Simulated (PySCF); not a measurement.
Finite-field polarisability of I²⁺ (iodine, charge +2)

[Kr] 4d10 5s2 5p3, high-spin 4S determinant. Calculation: PySCF 2.14, in aug-cc-pwCVTZ-PP with ECP28MDF; a scalar-relativistic core potential. Frozen: 4s2 4p6 4d10. Energy changes in a uniform field (μhartree):

```tsv
axis	F (au)	HF	MP2	CCSD	CCSD(T)
x	0.0038	-101.258	-99.914	-100.029	-99.989
x	0.0076	-405.081	-399.706	-400.170	-400.011
```

Task: Derive α along x at CCSD(T) from the two fields.

Result: With ΔE = −αF²/2 − γF⁴/24, α = −(16 ΔE(F) − ΔE(2F))/(6F²) = 13.85 bohr³.

Task: And the mean polarisability at each level?

Result: HF 14.02, MP2 13.84, CCSD 13.85, CCSD(T) 13.85 bohr³.
